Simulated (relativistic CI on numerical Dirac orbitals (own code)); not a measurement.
## No2+: computed level list

These numbers are calculated, not measured: Dirac-Coulomb-Breit CI, separate exchange-only KLI orbitals for each configuration, a model potential for QED, valence Slater integrals scaled by 0.85, P86 correlation energy added to each configuration (own radial code, finite nucleus).

Configuration list (outside the closed core [Xe] 4f14 5d10 6s2): 5f¹⁴6p⁶, 5f¹³6p⁶7s, 5f¹³6p⁶6d, 5f¹³6p⁶7p, 5f¹³6p⁶8s, 5f¹⁴6p⁵6d, 5f¹³6p⁶6f, 5f¹³6p⁶7d, 5f¹³6p⁶8p, 5f¹³6p⁶9s, 5f¹³6p⁶8d, 5f¹³6p⁶9p, 5f¹³6p⁶7f, 5f¹³6p⁶5g, 5f¹⁴6p⁵6f, 5f¹⁴6p⁵7s. Double excitations out of closed p, d and f shells are left out; levels of such configurations are missing from the list, as are those of other unlisted configurations, and high levels can miss mixing partners.

```csv
No.,Configuration,Term,J,E (cm⁻¹),%,Next component (%),Landé g,jj configuration (%)
1,5f¹⁴6p⁶,¹S,0,0.0,100,,,closed (100)
2,5f¹³6p⁶7s,³F°,4,35332.0,99,1 5f¹³6p⁶6d ³F°,1.249,5f7/2^7 7s (99)
3,5f¹³6p⁶7s,¹F°,3,35987.3,54,45 ³F°,1.037,5f7/2^7 7s (99)
4,5f¹³6p⁶6d,³P°,2,42962.8,87,12 ³D°,1.454,5f7/2^7 6d3/2 (83)
5,5f¹³6p⁶6d,³H°,5,47394.7,54,43 ¹H°,1.023,5f7/2^7 6d3/2 (97)
6,5f¹³6p⁶6d,³D°,3,49885.0,60,33 ³F°,1.219,5f7/2^7 6d3/2 (89)
7,5f¹³6p⁶6d,³H°,6,50215.5,100,,1.166,5f7/2^7 6d5/2 (100)
8,5f¹³6p⁶6d,³F°,4,51562.6,44,36 ³G°,1.118,5f7/2^7 6d3/2 (93)
9,5f¹³6p⁶6d,¹D°,2,51774.8,46,24 ³D°,0.974,5f7/2^7 6d5/2 (73)
10,5f¹³6p⁶6d,³P°,1,52921.7,71,16 ³D°,1.276,5f7/2^7 6d5/2 (76)
11,5f¹³6p⁶7s,³F°,2,53967.7,86,9 5f¹³6p⁶6d ¹D°,0.721,5f5/2^5 5f7/2^8 7s (86)
12,5f¹³6p⁶7s,³F°,3,54225.3,54,42 ¹F°,1.046,5f5/2^5 5f7/2^8 7s (96)
13,5f¹³6p⁶6d,³F°,4,54785.0,46,38 ¹G°,1.106,5f7/2^7 6d5/2 (93)
14,5f¹³6p⁶6d,¹F°,3,55335.9,42,29 ³D°,1.092,5f7/2^7 6d5/2 (89)
15,5f¹³6p⁶6d,³G°,5,55756.8,87,12 ¹H°,1.174,5f7/2^7 6d5/2 (97)
16,5f¹³6p⁶6d,³P°,0,64107.3,100,,,5f5/2^5 5f7/2^8 6d5/2 (100)
17,5f¹³6p⁶6d,³H°,4,65216.2,85,13 ¹G°,0.830,5f5/2^5 5f7/2^8 6d3/2 (94)
18,5f¹³6p⁶6d,¹D°,2,67393.2,42,35 ³F°,0.931,5f5/2^5 5f7/2^8 6d3/2 (93)
19,5f¹³6p⁶6d,³D°,1,68975.1,75,22 ³P°,0.736,5f5/2^5 5f7/2^8 6d5/2 (90)
20,5f¹³6p⁶6d,³H°,5,69815.4,45,44 ¹H°,1.035,5f5/2^5 5f7/2^8 6d5/2 (99)
21,5f¹³6p⁶6d,³G°,3,71084.9,60,33 ¹F°,0.859,5f5/2^5 5f7/2^8 6d3/2 (99)
22,5f¹³6p⁶6d,³F°,2,71229.9,51,42 ³D°,0.914,5f5/2^5 5f7/2^8 6d5/2 (94)
23,5f¹³6p⁶6d,³F°,3,73272.9,44,29 ³G°,0.991,5f5/2^5 5f7/2^8 6d5/2 (98)
24,5f¹³6p⁶6d,³G°,4,74049.9,54,36 ¹G°,1.044,5f5/2^5 5f7/2^8 6d5/2 (96)
25,5f¹³6p⁶6d,¹P°,1,74252.8,81,9 ³D°,0.982,5f5/2^5 5f7/2^8 6d3/2 (77)
26,5f¹³6p⁶7p,³D,3,74439.5,63,25 ³F,1.227,5f7/2^7 7p1/2 (99)
27,5f¹³6p⁶7p,³G,4,74741.1,44,35 ¹G,1.073,5f7/2^7 7p1/2 (100)
28,5f¹³6p⁶7p,³G,5,87488.4,100,,1.200,5f7/2^7 7p3/2 (100)
29,5f¹³6p⁶7p,¹D,2,87692.6,51,44 ³D,1.056,5f7/2^7 7p3/2 (100)
30,5f¹³6p⁶7p,¹F,3,88432.7,41,33 ³D,1.114,5f7/2^7 7p3/2 (98)
31,5f¹³6p⁶7p,³F,4,89095.6,75,22 ¹G,1.189,5f7/2^7 7p3/2 (100)
32,5f¹³6p⁶7p,³G,3,92769.3,74,23 ¹F,0.816,5f5/2^5 5f7/2^8 7p1/2 (99)
33,5f¹³6p⁶7p,¹D,2,93273.7,40,36 ³F,0.918,5f5/2^5 5f7/2^8 7p1/2 (99)
34,5f¹³6p⁶7p,³D,1,105051.1,100,,0.497,5f5/2^5 5f7/2^8 7p3/2 (100)
35,5f¹³6p⁶7p,³G,4,106033.7,53,43 ¹G,1.036,5f5/2^5 5f7/2^8 7p3/2 (100)
36,5f¹³6p⁶7p,³F,2,106638.7,59,32 ³D,0.855,5f5/2^5 5f7/2^8 7p3/2 (99)
37,5f¹³6p⁶7p,³F,3,107206.3,52,26 ¹F,1.006,5f5/2^5 5f7/2^8 7p3/2 (100)
38,5f¹³6p⁶8s,³F°,4,121001.0,100,,1.250,5f7/2^7 8s (100)
39,5f¹³6p⁶8s,¹F°,3,121189.3,56,44 ³F°,1.035,5f7/2^7 8s (100)
40,5f¹³6p⁶7d,³P°,2,128215.2,75,23 ³D°,1.405,5f7/2^7 7d3/2 (93)
41,5f¹³6p⁶7d,³H°,5,128801.7,50,45 ¹H°,1.026,5f7/2^7 7d3/2 (98)
42,5f¹³6p⁶7d,³D°,3,129283.3,51,38 ³F°,1.192,5f7/2^7 7d3/2 (97)
43,5f¹³6p⁶7d,³G°,4,129608.7,43,34 ³F°,1.097,5f7/2^7 7d3/2 (98)
44,5f¹³6p⁶7d,³H°,6,130101.0,100,,1.166,5f7/2^7 7d5/2 (100)
45,5f¹³6p⁶7d,¹D°,2,130347.9,56,19 ³D°,1.052,5f7/2^7 7d5/2 (93)
46,5f¹³6p⁶7d,³F°,4,130986.5,56,37 ¹G°,1.137,5f7/2^7 7d5/2 (98)
47,5f¹³6p⁶7d,¹F°,3,131056.7,49,35 ³D°,1.107,5f7/2^7 7d5/2 (97)
48,5f¹³6p⁶7d,³G°,5,131181.0,88,12 ¹H°,1.177,5f7/2^7 7d5/2 (98)
49,5f¹³6p⁶7d,¹P°,1,131274.4,48,35 ³P°,1.097,5f7/2^7 7d5/2 (98)
50,5f¹³6p⁶8p,³D,3,135324.8,63,25 ³F,1.228,5f7/2^7 8p1/2 (99)
51,5f¹³6p⁶8p,³G,4,135442.9,44,36 ¹G,1.073,5f7/2^7 8p1/2 (99)
52,5f¹³6p⁶8s,³F°,2,139248.4,100,,0.665,5f5/2^5 5f7/2^8 8s (100)
53,5f¹³6p⁶6f,³S,1,139249.4,58,31 ³P,1.736,5f7/2^7 6f5/2 (64)
54,5f¹³6p⁶8s,³F°,3,139377.1,56,44 ¹F°,1.046,5f5/2^5 5f7/2^8 8s (100)
55,5f¹³6p⁶6f,¹P,1,139635.2,47,35 ³D,0.919,5f7/2^7 6f7/2 (64)
56,5f¹³6p⁶6f,³P,2,139646.5,59,35 ³D,1.345,5f7/2^7 6f5/2 (71)
57,5f¹³6p⁶6f,¹I,6,139722.3,52,47 ³I,1.011,5f7/2^7 6f5/2 (95)
58,5f¹³6p⁶6f,³I,7,139737.5,100,,1.143,5f7/2^7 6f7/2 (100)
59,5f¹³6p⁶6f,³D,3,139923.8,71,17 ³F,1.252,5f7/2^7 6f7/2 (63)
60,5f¹³6p⁶8p,³G,5,140065.5,62,33 5f¹³6p⁶6f ³G,1.190,5f7/2^7 8p3/2 (62)
61,5f¹³6p⁶6f,¹D,2,140113.6,53,25 ³F,0.970,5f7/2^7 6f7/2 (72)
62,5f¹³6p⁶6f,¹F,3,140159.4,43,31 ³F,0.984,5f7/2^7 6f5/2 (62)
63,5f¹³6p⁶6f,³F,4,140198.9,73,22 ³G,1.196,5f7/2^7 6f7/2 (53)
64,5f¹³6p⁶6f,¹H,5,140271.5,48,43 ³H,1.003,5f7/2^7 6f5/2 (86)
65,5f¹³6p⁶6f,³H,6,140323.2,92,5 ¹I,1.154,5f7/2^7 6f7/2 (95)
66,5f¹³6p⁶6f,¹G,4,140342.8,53,28 ³G,1.001,5f7/2^7 6f5/2 (55)
67,5f¹³6p⁶8p,¹D,2,140348.9,54,39 ³D,1.050,5f7/2^7 8p3/2 (97)
68,5f¹³6p⁶6f,³G,5,140484.8,53,37 5f¹³6p⁶8p ³G,1.181,5f7/2^7 6f7/2 (57)
69,5f¹³6p⁶8p,¹F,3,140684.7,43,30 ³D,1.108,5f7/2^7 8p3/2 (92)
70,5f¹³6p⁶8p,³F,4,140940.6,72,20 ¹G,1.186,5f7/2^7 8p3/2 (95)
```

Energies count from the lowest computed level; ° marks odd parity. Filled j subshells are mostly left out of the jj labels.

The mean weight of the leading LS term, summed over parents, in these 70 levels is 64 %, and that of the leading jj configuration (from the same eigenvectors) 91 %, so jj coupling describes them better and the LS labels are nominal.

For a near-neutral ion this model can misplace configurations by up to about 10,000 cm⁻¹ (more where the count of f electrons changes) and terms by 10 to 25 % of their spread. Rates follow the energies as ν³ (E1, M1) or ν⁵ (E2), so they and the lifetimes can be off by large factors. The fine structure of a lone outer electron comes out too small, for d and f at times inverted, and misplaced configurations move strength between like terms.

LS names give the leading component of a level, which can be under half, so a name can repeat, a term be missing and a line seem to break the LS rules.

Cost: the run behind this needed 4.3 s (wall time) on one thread of Arm Neoverse N1. The host was shared with other jobs.
